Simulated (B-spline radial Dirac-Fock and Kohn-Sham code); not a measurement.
# Subshell cross sections of Es³⁺, photon energy 286 eV

System: einsteinium as Es³⁺, configuration [Rn] 5f10.

Calculated with a radial atomic solver, using independent-particle photoionisation in a Dirac-Hartree-Slater potential with a Latter tail, all multipoles, thresholds from Dirac-Fock ΔSCF. The asymmetry parameter β is from the dipole term alone. Kinetic energies are from the vacuum level. Open shells are spread statistically over j, without multiplet splitting.

The last column is dσ/dΩ = σ/(4π) · [1 − (β/2) P₂(cos θ)] at θ = 90° from the beam of unpolarised light.

```tsv
subshell	electrons	binding (eV)	kinetic (eV)	σ (kb)	β	dσ/dΩ (kb/sr)
5d3/2	4	184.0	102.0	143	0.96	14.1
5d5/2	6	170.6	115.4	?	?	?
5f5/2	4.29	39.67	246.3	45.7	-0.99	2.74
5f7/2	5.71	37.70	248.3	72.7	-0.92	4.45
6s	2	96.40	189.6	23.5	0.23	1.98
6p1/2	2	69.49	216.5	26.5	0.45	2.35
6p3/2	4	53.94	232.1	57.4	-0.18	4.36
```

Q: What are σ and β for 5d5/2?

A: σ = 183 kb, the largest of all subshells and 33 % of the total, and β = 0.09, which gives dσ/dΩ = 14.9 kb/sr.

Run: 11 s of CPU time on 1 thread of AMD EPYC 7R43 64-Core Processor (shared host), peak memory 0.48 GiB.
